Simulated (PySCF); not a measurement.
# Computed properties of Sn(H)2(SiH3)2 (H8Si2Sn), SMILES [SiH3][SnH2][SiH3]

Sn(H)2(SiH3)2 (H8Si2Sn), SMILES [SiH3][SnH2][SiH3]. Geometry: PBE0-D3(BJ)/def2-SVP. The structure was generated by enumeration; whether it is a known compound was not checked. The def2 effective core potentials stand for the cores of Sn; spin–orbit coupling is left out. One conformer was computed; it need not be the lowest. All values are computed for the isolated molecule unless a solvent is named; none is compared with measurement here.

**Structure.** The optimised structure has C2v symmetry to within the tolerance of the optimisation. All 27 harmonic modes at PBE0-D3(BJ)/def2-SVP (PySCF) are real, so it is a minimum. With heavy atoms numbered as in [SnH2:1]([SiH3:2])[SiH3:3], the bonds Sn1–Si2 and Sn1–Si3 are equivalent, at 2.569 Å.

**Vibrations.** The strongest infrared lines (harmonic, unscaled, degenerate partners summed) lie at 844 cm⁻¹ (422 km/mol, H 91 %, Si 9 %), 576 cm⁻¹ (208 km/mol, H 94 %), 2234 cm⁻¹ (163 km/mol, H 96 %). The softest mode is at 66 cm⁻¹ and the zero-point energy is 39.3 kcal/mol.

**Electronic structure.** HF/def2-TZVP (PySCF) places the frontier levels at -9.86 and 2.45 eV, a gap of 12.31 eV, and gives a dipole moment of 0.17 D and a mean polarisability of 98.7 bohr³. PBE/def2-TZVP (PySCF) at the same geometry gives -6.66 and -1.18 eV, so its gap is 6.83 eV narrower. An orbital gap is neither the optical nor the fundamental gap.

**Excitations.** TDDFT-B3LYP/def2-SVPD (PySCF) has S1 at 6.23 eV (199 nm, f = 0.089, bright); the most intense of the 10 singlets computed lies at 7.08 eV (f = 0.37). T1 (TDA) is at 5.38 eV. TDDFT-PBE/def2-SVPD (PySCF) puts S1 at 5.89 eV. No vertical singlet excitation falls in the visible range (under 3.1 eV).
